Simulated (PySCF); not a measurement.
Calculation: PBE-D3(BJ)/def2-TZVP // TPSS-D3(BJ)/def2-SVP (PySCF). Isolated molecules, 0 K electronic values unless said otherwise. One relaxed conformer stands for a flexible species; it need not be the lowest. 

Reference species: [Cu(CO)(CH3)] (neutral, multiplicity 1).

```json
{
  "coordination_number": "2",
  "HOMO": "-5.66 eV",
  "charge on the central atom (Mulliken)": "-0.11 e"
}
```

Changed species: [Cu(NH3)(OH)] (L = NH3, X = OH; the reference has L = CO, X = CH3).

**Question.** Give the shifts of the coordination number, HOMO and charge on the central atom (Mulliken).

**Answer.** the coordination number stays essentially unchanged; the HOMO rises by 1.62 eV, to -4.04 eV; the charge on the central atom (Mulliken) increases by 0.20 e, to 0.09 e.
